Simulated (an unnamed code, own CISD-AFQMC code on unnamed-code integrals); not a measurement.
C3H7N, SMILES `C1CNC1` (charge 0, multiplicity 1).

Z-matrix (Å, degrees):
```
C
H 1 1.0888
H 1 1.0899 2 109.66
C 1 1.5365 2 117.78 3 -129.81
H 4 1.0930 1 117.98 2 104.14
H 4 1.0986 5 108.79 1 128.45
N 4 1.4717 5 114.81 6 129.14
H 7 1.0117 4 115.85 5 -100.49
C 7 1.4717 8 115.85 4 104.10
H 9 1.0930 7 114.81 8 100.49
H 9 1.0986 10 108.79 7 129.14
```
Charge 0, multiplicity 1.

Frozen-core correlation energies in cc-pVDZ at a geometry from PBE0-D3(BJ)/def2-TZVP, on an HF energy of -172.09289 Ha (<S^2> = 0.00). Wave-function levels are from the unnamed code, the walk from an own CISD-AFQMC code on the unnamed code integrals (time step 0.005/Ha, trial state from CCSD amplitudes, largest double 0.03).

| level | correlation energy (mHa) |
|---|---|
| MP2 | -590.0 |
| CCSD | -636.6 |
| CCSD(T) | -655.9 |

**Question.** What correlation energy does phaseless AFQMC give, and where does it lie among these levels?

**Answer.** -658.4 ± 0.4 mHa (one standard error). AFQMC minus each level: MP2 -68.4 mHa, CCSD -21.8 mHa, CCSD(T) -2.5 mHa.
